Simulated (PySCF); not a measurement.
Levels of Fr⁸⁴⁺ from EOM-EA-GCCSD

Reference: closed-shell Fr⁸⁵⁺, 1s2; one electron is added. Calculated with PySCF 2.14, two-component X2C-1e with screened spin-orbit coupling, an uncontracted even-tempered set (15 s from 36 bohr⁻², ratio 2.6; 13 p from 47 bohr⁻², ratio 2.6; 6 d from 49 bohr⁻², ratio 2.8; 3 f from 2000 bohr⁻², ratio 2.8); frozen nothing; the 26 highest virtual spinors dropped; of the others 56 kept and the rest restored at second order. No Breit or QED terms. Binding energies in eV.

```tsv
level	Koopmans
2s1/2	28729.7
2p1/2	28491.4
2p3/2	25248.7
```

(1) How does correlation move these levels?

For comparison, the ionisation energy of Fr⁸⁴⁺ is 28683.4 ± 0.5 eV (theoretical estimate listed by NIST; NIST Atomic Spectra Database, ionization energies).

Only part of the computed levels is shown.

## Answers

(1) 2s1/2: second order 28730.0, EOM-CCSD 28730.0; 2p1/2: second order 28492.0, EOM-CCSD 28492.0; 2p3/2: second order 25249.0, EOM-CCSD 25249.0.
